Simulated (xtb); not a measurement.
BBr₃ (SMILES BrB(Br)Br), singlet, from a rough starting geometry.

Here is a job for xtb.
```
$ xtb mol.xyz --gfn 2 --opt vtight --json

# file mol.xyz
4

B      0.02356925    -0.05853696    -0.03220573
Br    -1.48994312    -1.11028894    -0.14657784
Br     0.02657400     1.66158266    -0.87597581
Br     1.46617918    -0.55189033     0.97358176
```

### Question
What does this run give for the HOMO-LUMO gap and total energy at the end of the optimisation?

### Answer

```
Property                                          Result
-------------------------------------------  -----------
HOMO-LUMO gap                                    3.84 eV
total energy at the end of the optimisation  -13.5704 Eh
```

The optimisation stopped slightly short of the planar minimum, with boron still a little out of the plane of the bromines and a gradient norm of 0.004 Eh/bohr. The dipole moment that the run prints is left over from this: planar BBr₃ has none by symmetry.
